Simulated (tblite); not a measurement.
C4H8FO2 (doublet state).
Numbering: `[CH2:1][CH2:2][O:3][C@H:4]([F:5])[O:6][CH3:7]` (hydrogens: H8, H9 on C1; H10, H11 on C2; H12 on C4; H13, H14, H15 on C7)

Computed with GFN2-xTB (tblite), gas phase: L-BFGS steps from a force-field or distance-geometry start until the largest atomic force falls under 0.01 eV/Å.

At the end of the run (lengths in Å): C4–O6 1.357, C2–O3 1.425, C1–H8 1.071, C4–H12 1.114, O6–C7 1.418, C7–H15 1.093, O3–C4 1.353, C4–O6–C7 114.4°, O3–C4–O6 108.6°, C1–C2–O3 115.1°, O3–C4–F5 109.7°, C1–C2–O3–C4 54°, C2–O3–C4–F5 -93°, O3–C4–O6–C7 -179°, H12–C4–O6–C7 -52°, H12–C4–O3–C2 21°.

Task: These geometries were met on the way; a selection of coordinates is given. Order them by energy above the end point, lowest first.
A. C4–O6 1.364, C2–O3 1.434, C1–H8 1.071, C4–H12 1.112, O6–C7 1.424, C7–H15 1.094, O3–C4 1.359, C4–O6–C7 114.3°, O3–C4–O6 111.6°, C1–C2–O3 115.6°, O3–C4–F5 108.2°, C1–C2–O3–C4 46°, C2–O3–C4–F5 -109°, O3–C4–O6–C7 -158°, H12–C4–O6–C7 -32°, H12–C4–O3–C2 5°
B. C4–O6 1.374, C2–O3 1.416, C1–H8 1.076, C4–H12 1.105, O6–C7 1.409, C7–H15 1.096, O3–C4 1.365, C4–O6–C7 112.3°, O3–C4–O6 112.6°, C1–C2–O3 114.3°, O3–C4–F5 107.9°, C1–C2–O3–C4 68°, C2–O3–C4–F5 -123°, O3–C4–O6–C7 -124°, H12–C4–O6–C7 3°, H12–C4–O3–C2 -9°
C. C4–O6 1.367, C2–O3 1.427, C1–H8 1.070, C4–H12 1.110, O6–C7 1.416, C7–H15 1.094, O3–C4 1.367, C4–O6–C7 117.3°, O3–C4–O6 110.2°, C1–C2–O3 113.7°, O3–C4–F5 107.7°, C1–C2–O3–C4 55°, C2–O3–C4–F5 -119°, O3–C4–O6–C7 -139°, H12–C4–O6–C7 -12°, H12–C4–O3–C2 -5°
D. C4–O6 1.403, C2–O3 1.384, C1–H8 1.110, C4–H12 1.075, O6–C7 1.380, C7–H15 1.130, O3–C4 1.385, C4–O6–C7 110.4°, O3–C4–O6 107.4°, C1–C2–O3 111.8°, O3–C4–F5 109.8°, C1–C2–O3–C4 62°, C2–O3–C4–F5 -123°, O3–C4–O6–C7 -123°, H12–C4–O6–C7 0°, H12–C4–O3–C2 -1°
E. C4–O6 1.365, C2–O3 1.426, C1–H8 1.069, C4–H12 1.117, O6–C7 1.419, C7–H15 1.089, O3–C4 1.366, C4–O6–C7 111.6°, O3–C4–O6 109.2°, C1–C2–O3 112.3°, O3–C4–F5 109.7°, C1–C2–O3–C4 64°, C2–O3–C4–F5 -122°, O3–C4–O6–C7 -124°, H12–C4–O6–C7 0°, H12–C4–O3–C2 -3°

Result: A (0.079 eV), C (0.129 eV), B (0.210 eV), E (0.340 eV), D (0.595 eV).

```json
{"step": "43", "E above end (eV)": "0.079", "rms distance from the end, all atoms (Å)": "0.369", "largest force (eV/Å)": "0.152", "rms shift of all bonds from the end (Å)": "0.004"}
{"step": "34", "E above end (eV)": "0.129", "rms distance from the end, all atoms (Å)": "0.513", "largest force (eV/Å)": "0.183", "rms shift of all bonds from the end (Å)": "0.006"}
{"step": "6", "E above end (eV)": "0.210", "rms distance from the end, all atoms (Å)": "0.648", "largest force (eV/Å)": "0.330", "rms shift of all bonds from the end (Å)": "0.010"}
{"step": "2", "E above end (eV)": "0.340", "rms distance from the end, all atoms (Å)": "0.654", "largest force (eV/Å)": "0.568", "rms shift of all bonds from the end (Å)": "0.009"}
{"step": "0", "E above end (eV)": "0.595", "rms distance from the end, all atoms (Å)": "0.656", "largest force (eV/Å)": "2.193", "rms shift of all bonds from the end (Å)": "0.032"}
```

Rows stand in the order of the answer.

The GFN2-xTB geometry optimisation behind this (15 atoms in its input) needed 0.85 s on one thread of Arm Neoverse N1, with a peak memory of 0.18 GiB. The host was shared, so the time is rough.
